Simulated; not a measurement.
Reactions of AlCl₂H₂N (`[NH2][Al]([Cl])[Cl]`).

Gas-phase electronic energies from the program, PBE0-D4/def2-TZVP geometries. CBS: MP2 limit from def2 TZ/QZ plus the TZ coupled-cluster correction, frozen cores. This one scheme is used for every species, atoms too. DFT in def2-TZVPP. No spin–orbit coupling; open shells (•) take unrestricted orbitals. Spin–orbit coupling would lower the free atoms: a little for Al, Cl. For Br outer-core shells are correlated without core-valence functions, so the limit isn't a true one: a few kJ/mol of doubt a bond, and 10 to 20 or more in all where bonds break to atoms. Scalar relativity is left out up to krypton. One conformer a species, not always the lowest.

| reaction | CCSD(T)/CBS(def2) (eV) |
| --- | --- |
| `[NH2][Al]([Cl])[Cl]` + H–F → `[NH2][Al]([F])[Cl]` + HCl | ? |
| `[NH2][Al]([Cl])[Cl]` + CH₃SH → `C[S][Al]([Cl])[Cl]` + NH₃ | ? |
| `[NH2][Al]([Cl])[Cl]` + HBr → `[NH2][Al]([Cl])[Br]` + HCl | -0.01 |
| `[NH2][Al]([Cl])[Cl]` → Al• + 2 Cl• + 2 H• + N• | 21.18 |
| `[NH2][Al]([Cl])[Cl]` + NH₃ → `[NH2][Al]([NH2])[Cl]` + HCl | 0.77 |
| `[NH2][Al]([Cl])[Cl]` + `BO` → `B[O][Al]([Cl])[Cl]` + NH₃ | -0.34 |
| `[NH2][Al]([Cl])[Cl]` + HCl → aluminium trichloride + NH₃ | -0.62 |
| `[NH2][Al]([Cl])[Cl]` + H₂ → `[NH2][AlH][Cl]` + HCl | ? |
| `[NH2][Al]([Cl])[Cl]` + CH₃NH₂ → `C[NH][Al]([Cl])[Cl]` + NH₃ | -0.01 |
| `[NH2][Al]([Cl])[Cl]` + silanol → `[SiH3][O][Al]([Cl])[Cl]` + NH₃ | -0.65 |

Problem. Fill in the missing values. (Estimate.)

Solution. The program gave: `[NH2][Al]([Cl])[Cl]` + H–F → `[NH2][Al]([F])[Cl]` + HCl: -0.19 eV; `[NH2][Al]([Cl])[Cl]` + CH₃SH → `C[S][Al]([Cl])[Cl]` + NH₃: -0.14 eV; `[NH2][Al]([Cl])[Cl]` + H₂ → `[NH2][AlH][Cl]` + HCl: +1.46 eV.

Largest T1 diagnostic: 0.018, for Al•.

Wall times of runs on species here (2 to 9 atoms): PBE0-D4/def2-TZVPP single point (19 runs), 0.05 to 17 s each on 2 to 4 threads; PBE0-D4/def2-TZVP vibrational analysis (19 runs), 0.15 s to 4.3 min each on 2 to 4 threads, plus one NVIDIA H100 GPU for one of the runs. They ran on various AMD EPYC, Arm Neoverse and Intel Xeon processors (where recorded). Some hosts and some GPUs were shared, so the times are rough. The program was a development build.
